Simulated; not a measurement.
Reactions of AsGeH$_{5}$O (`O[AsH][GeH3]`).

Isolated molecules relaxed with PBE0-D4/def2-TZVP; ΔE leaves out vibrations. CCSD(T)/CBS adds triple-zeta CCSD(T) − MP2 to the extrapolated MP2 energy (def2 sets, frozen cores). This one scheme is used for every species. DFT in def2-TZVPP. B3LYP here is the variant with VWN-RPA as its local correlation; programs differ in this. Elements past krypton have def2 core potentials. For As, Br, Ge, In, Sb outer-core shells are correlated without core-valence functions, which leaves a few kJ/mol of doubt a bond. Scalar relativity is left out up to krypton. One conformer a species, not always the lowest.

| reaction | PBE-D4 (eV) | r2SCAN-D4 (eV) | PBE0-D4 (eV) | B3LYP-D4 (eV) |
| --- | --- | --- | --- | --- |
| `O[AsH][GeH3]` + `B[SiH2]CN` → `B[SiH2][CH2][GeH3]` + `N[AsH]O` | -0.46 | -0.55 | -0.49 | -0.50 |
| `O[AsH][GeH3]` + `F[SiH2][SbH2]` → `[GeH3][AsH][SbH2]` + `O[SiH2]F` | -1.71 | -1.86 | -1.83 | -1.85 |
| `O[AsH][GeH3]` + `ClCBr` → `Cl[CH]([GeH3])Br` + `O[AsH2]` | 0.62 | 0.59 | 0.61 | 0.60 |
| `O[AsH][GeH3]` + hydrogen peroxide → `[OH][GeH3]` + `O[AsH]O` | -3.18 | -3.43 | -3.31 | -3.37 |
| `O[AsH][GeH3]` + `[SiH3][SiH2]S` → `O[AsH2]` + `[SiH3][SiH2][S][GeH3]` | -0.14 | -0.17 | -0.18 | -0.17 |
| `O[AsH][GeH3]` + `F[Si]([SiH3])(Cl)Cl` → `F[Si](Cl)(Cl)[GeH3]` + `O[AsH][SiH3]` | -0.02 | -0.03 | -0.03 | -0.02 |
| `O[AsH][GeH3]` + `C[NH][In]([CH3])[F]` → `CN[AsH]O` + `[CH3][In]([F])[GeH3]` | -0.31 | -0.30 | -0.30 | -0.29 |
| `O[AsH][GeH3]` + `CBF` → `FB[CH2][GeH3]` + `O[AsH2]` | 0.46 | 0.42 | 0.43 | 0.44 |
| `O[AsH][GeH3]` + `CC(=N)[SiH3]` → `O[AsH][SiH3]` + `C[C](=N)[GeH3]` | 0.17 | 0.17 | 0.17 | 0.20 |

(1) Give the CCSD(T)/CBS values in the same order. (Best estimate.)

Largest T1 diagnostic: 0.014, for `C[NH][In]([CH3])[F]`.

## Answers

(1) The program gave: -0.63, -1.96, 0.49, -3.55, -0.21, -0.05, -0.25, 0.34, 0.15 eV.

Wall times of runs on species here (4 to 13 atoms): PBE-D4/def2-TZVPP single point (25 runs), 0.4 to 5.5 s each on 2 to 4 threads; PBE0-D4/def2-TZVP vibrational analysis (21 runs), 4 s to 3.7 min each on 2 to 4 threads, plus one NVIDIA H100 GPU for one of the runs. They ran on various AMD EPYC, Arm Neoverse and Intel Xeon processors (where recorded). Some hosts and some GPUs were shared, and the program was a development build.
